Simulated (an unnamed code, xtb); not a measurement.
CBF2O: where a starting geometry ends

The starting geometry of this gas-phase doublet has its atoms placed at random.

```xyz
5

C     1.4667    0.6502    1.2527
B     1.8859    0.1807   -0.5548
F    -0.7649    1.2018   -1.5088
F     0.5294    1.6903   -0.1393
O     0.2611    0.7394   -1.2789
```

Question: Guess where an optimisation with r2SCAN-D4/def2-SVP ends from this start.

Answer: It ends as `FB1O[C]1F`. Contacts that open: F3–O5 (1.15 → 2.47 Å). Contacts that close: C1–B2 (1.91 → 1.49 Å), C1–F4 (1.97 → 1.32 Å), C1–O5 (2.81 → 1.47 Å), B2–F3 (3.00 → 1.30 Å), B2–O5 (1.86 → 1.36 Å).

The energy falls by 18.65 eV over 30 steps:

```json
{"step": "1", "E − E(last) (eV)": "18.649"}
{"step": "4", "E − E(last) (eV)": "11.232"}
{"step": "7", "E − E(last) (eV)": "8.393"}
{"step": "11", "E − E(last) (eV)": "5.278"}
{"step": "14", "E − E(last) (eV)": "4.426"}
{"step": "17", "E − E(last) (eV)": "1.868"}
{"step": "20", "E − E(last) (eV)": "0.861"}
{"step": "24", "E − E(last) (eV)": "0.195"}
{"step": "27", "E − E(last) (eV)": "0.001"}
{"step": "30", "E − E(last) (eV)": "0.000"}
```

Final geometry (Å):

```xyz
5

C     1.0411    0.8067    0.3307
B     0.1443    0.6834   -0.8547
F    -0.9340    0.6480   -1.5808
F     1.6509    1.8150    0.9156
O     1.4759    0.5092   -1.0401
```

From the same start GFN2-xTB ends elsewhere, at `O=B[C](F)F`.

From so rough a start the end depends on the optimiser's path, so another program may land elsewhere. No frequencies were run, so the end isn't proven a minimum. Open shells are spin-unrestricted. Run with the unnamed code, 4.8 min on 1 thread of Arm Neoverse V1, with other jobs on the host.
